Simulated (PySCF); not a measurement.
ClMoO2, charge +1, singlet, at a GFN2-xTB geometry (such geometries of metal compounds can be far from the true shape) (the multiplicity is a formal guess) (core potentials on Mo); PBE/def2-SVP, IEF-PCM(n-hexane) run with PySCF.

The PySCF input:
```python
from pyscf import gto, scf, dft, solvent

mol = gto.Mole()
mol.atom = '''
    Mo    0.262305    0.036498    0.343491
    O     1.484543   -0.715824   -0.454835
    O    -0.645594   -1.026936    1.204889
    Cl   -1.042847    0.729951   -1.201592
'''
mol.basis = 'def2-svp'
mol.ecp = {'Mo': 'def2-svp'}
mol.charge = 1
mol.spin = 0
mol.verbose = 4
mol.build()

mf = dft.RKS(mol)
mf.xc = 'pbe'
mf = mf.PCM()
mf.with_solvent.method = 'IEF-PCM'
mf.with_solvent.eps = 1.8819
mf.with_solvent.lebedev_order = 41
mf.kernel()
mf.analyze()
```

Output, abridged:

```
PySCF version 2.14.0

[INPUT] verbose = 4
[INPUT] num. atoms = 4
[INPUT] num. electrons = 46
[INPUT] charge = 1
[INPUT] spin (= nelec alpha-beta = 2S) = 0
[INPUT] symmetry False subgroup None
[INPUT] Mole.unit = angstrom
[INPUT] Symbol           X                Y                Z      unit          X                Y                Z       unit  Magmom
[INPUT]  1 Mo     0.262305000000   0.036498000000   0.343491000000 AA    0.495684611104   0.068971224094   0.649103916253 Bohr   0.0
[INPUT]  2 O      1.484543000000  -0.715824000000  -0.454835000000 AA    2.805379690140  -1.352711313391  -0.859513581867 Bohr   0.0
[INPUT]  3 O     -0.645594000000  -1.026936000000   1.204889000000 AA   -1.219995847662  -1.940627787456   2.276910220501 Bohr   0.0
[INPUT]  4 Cl    -1.042847000000   0.729951000000  -1.201592000000 AA   -1.970695219824   1.379407474352  -2.270679793468 Bohr   0.0

nuclear repulsion = 191.423534925145
number of shells = 31
number of NR pGTOs = 141
number of NR cGTOs = 77
basis = def2-svp
ecp = {'Mo': 'def2-svp'}

******** <class 'pyscf.solvent._attach_solvent.PCMRKS'> ********
method = PCMRKS
initial guess = minao
damping factor = 0
level_shift factor = 0
DIIS = <class 'pyscf.scf.diis.CDIIS'>
diis_start_cycle = 1
diis_space = 8
diis_damp = 0
SCF conv_tol = 1e-09
SCF conv_tol_grad = None
SCF max_cycles = 50
direct_scf = True
direct_scf_tol = 1e-13
XC library pyscf.dft.libxc version 7.1.2
    S. Lehtola, C. Steigemann, M. J. T. Oliveira, and M. A. L. Marques,  SoftwareX 7, 1–5 (2018)
XC functionals = pbe
    J. P. Perdew, K. Burke, and M. Ernzerhof,  Phys. Rev. Lett. 77, 3865 (1996)
    J. P. Perdew, K. Burke, and M. Ernzerhof,  Phys. Rev. Lett. 78, 1396 (1997)
    J. P. Perdew, K. Burke, and M. Ernzerhof,  Phys. Rev. Lett. 77, 3865 (1996)
    J. P. Perdew, K. Burke, and M. Ernzerhof,  Phys. Rev. Lett. 78, 1396 (1997)
radial grids:
    Treutler-Ahlrichs [JCP 102, 346 (1995); DOI:10.1063/1.469408] (M4) radial grids

becke partition: Becke, JCP 88, 2547 (1988); DOI:10.1063/1.454033
pruning grids: <function nwchem_prune>
grids dens level: 3
symmetrized grids: False
atomic radii adjust function: <function treutler_atomic_radii_adjust>
small_rho_cutoff = 0
******** <class 'pyscf.solvent.pcm.PCM'> (In testing) ********

WARN: PCM is an experimental feature. It is still in testing.
Features and APIs may be changed in the future.

lebedev_order = 41 (590 grids per sphere)
eps = 1.8819
frozen = False
Set gradient conv threshold to 3.16228e-05
Initial guess from minao.
tot grids = 69488
PCM E_diel = -0.0382207789571906
Solvent Energy = -0.0382207789571906
init E= -671.220273116114
  HOMO = -0.47344664012344  LUMO = -0.308301443704414  gap/eV = 4.49383
PCM E_diel = -0.0822194547825093
Solvent Energy = -0.0822194547825093
cycle= 1 E= -677.512015099086  delta_E= -6.29  |g|= 1.68  |ddm|= 3.31
  HOMO = -0.344488787354194  LUMO = -0.215050618145125  gap/eV = 3.52219
PCM E_diel = -0.518656682678912
Solvent Energy = -0.518656682678912
cycle= 2 E= -664.695316638707  delta_E= 12.8  |g|= 5.97  |ddm|= 6.32
  HOMO = -0.394924665985333  LUMO = -0.315268321114212  gap/eV = 2.16756
PCM E_diel = -0.0640836607951399
Solvent Energy = -0.0640836607951399
cycle= 3 E= -677.991856483823  delta_E= -13.3  |g|= 0.656  |ddm|= 6.04
  HOMO = -0.416751913871707  LUMO = -0.301728602796738  gap/eV = 3.12994
PCM E_diel = -0.0665010961638452
Solvent Energy = -0.0665010961638452
cycle= 4 E= -677.934029410317  delta_E= 0.0578  |g|= 0.761  |ddm|= 1.49
  HOMO = -0.459076631365362  LUMO = -0.355629828651889  gap/eV = 2.81493
PCM E_diel = -0.0533619644636642
Solvent Energy = -0.0533619644636642
cycle= 5 E= -678.106403996186  delta_E= -0.172  |g|= 0.241  |ddm|= 1.01
  HOMO = -0.442685412688708  LUMO = -0.336126570812513  gap/eV = 2.89961
PCM E_diel = -0.0546366337507846
Solvent Energy = -0.0546366337507846
cycle= 6 E= -678.112016073709  delta_E= -0.00561  |g|= 0.161  |ddm|=  0.2
  HOMO = -0.444449487727101  LUMO = -0.342239283227765  gap/eV = 2.78128
PCM E_diel = -0.0535515262338137
Solvent Energy = -0.0535515262338137
cycle= 7 E= -678.115313892738  delta_E= -0.0033  |g|= 0.108  |ddm|= 0.0865
  HOMO = -0.444633330796596  LUMO = -0.34290262627217  gap/eV = 2.76823
PCM E_diel = -0.0529982564014957
Solvent Energy = -0.0529982564014957
cycle= 8 E= -678.116918310011  delta_E= -0.0016  |g|= 0.06  |ddm|= 0.0458
  HOMO = -0.444421145488673  LUMO = -0.34314265287566  gap/eV = 2.75593
PCM E_diel = -0.052784064624379
Solvent Energy = -0.052784064624379
cycle= 9 E= -678.117225624237  delta_E= -0.000307  |g|= 0.0446  |ddm|= 0.0378
  HOMO = -0.443932277077504  LUMO = -0.343641540570981  gap/eV = 2.72905
PCM E_diel = -0.0524233821914874
Solvent Energy = -0.0524233821914874
cycle= 10 E= -678.117614727684  delta_E= -0.000389  |g|= 0.00632  |ddm|= 0.0281
  HOMO = -0.443979968302919  LUMO = -0.344006631369089  gap/eV = 2.72041
PCM E_diel = -0.0523682472033776
Solvent Energy = -0.0523682472033776
cycle= 11 E= -678.117628482178  delta_E= -1.38e-05  |g|= 0.000817  |ddm|= 0.00731
  HOMO = -0.443986495357849  LUMO = -0.34401471566222  gap/eV = 2.72037
PCM E_diel = -0.0523714202327619
Solvent Energy = -0.0523714202327619
cycle= 12 E= -678.117628667382  delta_E= -1.85e-07  |g|= 0.000222  |ddm|= 0.000859
  HOMO = -0.443984090239028  LUMO = -0.344022547730053  gap/eV = 2.72009
PCM E_diel = -0.0523692034541899
Solvent Energy = -0.0523692034541899
cycle= 13 E= -678.11762868226  delta_E= -1.49e-08  |g|= 3.29e-05  |ddm|= 0.000253
  HOMO = -0.443986142528779  LUMO = -0.344025271258532  gap/eV = 2.72007
PCM E_diel = -0.0523690247153282
Solvent Energy = -0.0523690247153282
cycle= 14 E= -678.117628682486  delta_E= -2.26e-10  |g|= 9.01e-06  |ddm|= 3.65e-05
  HOMO = -0.443985743833257  LUMO = -0.344025394959496  gap/eV = 2.72006
PCM E_diel = -0.0523691228236419
Solvent Energy = -0.0523691228236419
Extra cycle  E= -678.11762868213  delta_E= 3.56e-10  |g|= 3.92e-05  |ddm|= 4.74e-05
converged SCF energy = -678.11762868213
**** SCF Summaries ****
Total Energy =                        -678.117628682129862
Nuclear Repulsion Energy =             191.423534925145333
One-electron Energy =                -1327.217817250705593
Two-electron Energy =                  457.729022766254047
Two-electron Coulomb Energy =          510.347950546243965
DFT Exchange-Correlation Energy =      -52.618927779989917
HOMO-LUMO gap [eV] =                     2.720059639897791
**** MO energy ****
MO #1   energy= -100.819559645101  occ= 2
MO #2   energy= -18.9724019509315  occ= 2
MO #3   energy= -18.9723868115947  occ= 2
MO #4   energy= -9.35691091322628  occ= 2
MO #5   energy= -7.18356750554597  occ= 2
MO #6   energy= -7.18020638425813  occ= 2
MO #7   energy= -7.17704595966243  occ= 2
MO #8   energy= -2.72440010043128  occ= 2
MO #9   energy= -1.78267472603263  occ= 2
MO #10  energy= -1.76908300285115  occ= 2
MO #11  energy= -1.75908777327823  occ= 2
MO #12  energy= -1.01291775255273  occ= 2
MO #13  energy= -0.998793107597306 occ= 2
MO #14  energy= -0.913356852283414 occ= 2
MO #15  energy= -0.56995959677288  occ= 2
MO #16  energy= -0.562978547298031 occ= 2
MO #17  energy= -0.554528466354908 occ= 2
MO #18  energy= -0.544866199790851 occ= 2
MO #19  energy= -0.527626407816693 occ= 2
MO #20  energy= -0.489917921595325 occ= 2
MO #21  energy= -0.457650607704897 occ= 2
MO #22  energy= -0.453430179841859 occ= 2
MO #23  energy= -0.443985743833257 occ= 2
MO #24  energy= -0.344025394959496 occ= 0
MO #25  energy= -0.307762530177286 occ= 0
MO #26  energy= -0.280863373148912 occ= 0
MO #27  energy= -0.222456318211606 occ= 0
MO #28  energy= -0.186467844142443 occ= 0
MO #29  energy= -0.147605292667045 occ= 0
MO #30  energy= -0.0631241803510785 occ= 0
MO #31  energy= -0.0522464253563279 occ= 0

WARN: System has nonzero charge 1; the dipole moment is origin-dependent.
Location of origin: [0. 0. 0.]

Dipole moment(X, Y, Z, Debye):  1.22595,  3.45563,  2.22159
```
